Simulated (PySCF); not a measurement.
One of the candidates below gave these computed data.

All candidates are C4H8F2Si.

| technique | computed result |
| --- | --- |
| UV, strongest line | among the 10 lowest singlet transitions: S7 at 8.56 eV (145 nm, f = 0.130) [TDDFT CAM-B3LYP/def2-SVPD] |
| Triplet | lowest triplet excitation (Tamm–Dancoff): 6.82 eV [TDA CAM-B3LYP/def2-SVPD] |
| Polarisability | 72.9 au [CAM-B3LYP/def2-SVPD] |
| Rotational structure | rotational constants A, B, C: 3.443, 1.779, 1.406 GHz [PBE0-D3(BJ)/def2-SVP] |
| UV, first state | lowest singlet excitation: 7.33 eV (169 nm, f = 0.014) [TDDFT CAM-B3LYP/def2-SVPD] |
| 13C NMR | chemical shifts (computed TMS as zero) by class: 88.1 (2 C), 35.6 (2 C) ppm [GIAO PBE0/pcSseg-1] |

The electronic properties come from PySCF, for the isolated species, density fitting. Levels stand in brackets. Isolated species at its PBE0-D3(BJ)/def2-SVP geometry (one conformer only). NMR classes are plain means over equivalent atoms (diastereotopic ones count apart unless rotation or inversion swaps them), as if these changed places fast.

Task: Which candidate is it?
A. `FC(F)C[C@H]1C[SiH2]1`
B. `F[C@@H]1CC[SiH2][C@@H]1F`
C. `F[C@@H]1CC[C@@H](F)[SiH2]1`
D. `C[C@@]1(C(F)F)C[SiH2]1`
E. `C=C([SiH3])CC(F)F`

Result: C. It is `F[C@@H]1CC[C@@H](F)[SiH2]1`. Numbering: `[F:1][C@@H:2]1[CH2:3][CH2:4][C@@H:5]([F:6])[SiH2:7]1`. Its formula, C4H8F2Si, gives 1 degree of unsaturation: 1 ring and 0 π bonds in the structure found. 4 carbons fall into 2 classes; from least to most shielded: sp3 C–F carbon [C2/C5] (88.1 ppm, 2 C), ring CH2 carbon [C3/C4] (35.6 ppm, 2 C). The optimised geometry has point group C2 and is an asymmetric top.

The others, at the same levels:
- `C[C@@]1(C(F)F)C[SiH2]1` fails: it has 4 carbon classes against 2; its computed 13C shifts are 122.7 (1 C), 18.6 (1 C), 14.8 (1 C), 4.0 (1 C) ppm, lowest singlet excitation is 6.47 eV (192 nm, f = 0.226) (against 7.33 eV) and lowest triplet excitation (Tamm–Dancoff) is 5.05 eV (against 6.82 eV).
- `F[C@@H]1CC[SiH2][C@@H]1F` fails: it has 4 carbon classes against 2; its computed 13C shifts are 95.8 (1 C), 91.6 (1 C), 28.7 (1 C), 4.1 (1 C) ppm, strongest line among the 10 lowest singlet transitions is S3 at 8.06 eV (154 nm, f = 0.082) (against S7 at 8.56 eV) and rotational constant A is 2.703 GHz (against 3.443 GHz).
- `FC(F)C[C@H]1C[SiH2]1` fails: it has 4 carbon classes against 2; its computed 13C shifts are 120.1 (1 C), 40.8 (1 C), 1.4 (1 C), -2.4 (1 C) ppm, lowest singlet excitation is 6.38 eV (194 nm, f = 0.049) (against 7.33 eV) and lowest triplet excitation (Tamm–Dancoff) is 5.09 eV (against 6.82 eV).
- `C=C([SiH3])CC(F)F` fails: it has 4 carbon classes against 2; its computed 13C shifts are 145.9 (1 C), 144.3 (1 C), 120.4 (1 C), 48.7 (1 C) ppm, lowest singlet excitation is 6.79 eV (183 nm, f = 0.017) (against 7.33 eV) and lowest triplet excitation (Tamm–Dancoff) is 4.16 eV (against 6.82 eV).

Each candidate is one conformer, not necessarily the lowest. Dipoles, sizes and rotational constants follow the conformer. The torsions of the flexible species, by atom-mapped SMILES:
- `[CH3:1][C@@:2]1([CH:3]([F:4])[F:5])[CH2:6][SiH2:7]1`: C1–C2–C3–F4 58°
- `[F:1][CH:2]([F:3])[CH2:4][C@H:5]1[CH2:6][SiH2:7]1`: F1–C2–C4–C5 66°, C2–C4–C5–C6 -159°
- `[CH2:1]=[C:2]([SiH3:3])[CH2:4][CH:5]([F:6])[F:7]`: C1–C2–C4–C5 121°, C2–C4–C5–F6 62°

The conformers of `F[C@@H]1CC[C@@H](F)[SiH2]1` and `F[C@@H]1CC[SiH2][C@@H]1F` aren't listed.

Wall time of the runs with 15 atoms in the input: PBE0/pcSseg-1 NMR shielding (5 runs), 21 to 51 s each; PBE0-D3(BJ)/def2-SVP geometry optimisation (2 runs), 31 to 64 s each; TDDFT CAM-B3LYP/def2-SVPD (5 runs), 2.5 to 5.2 min each. They ran on one thread of various Arm Neoverse and Intel Xeon processors. Each time covers all that its run computed. The hosts were shared, so the times are rough.
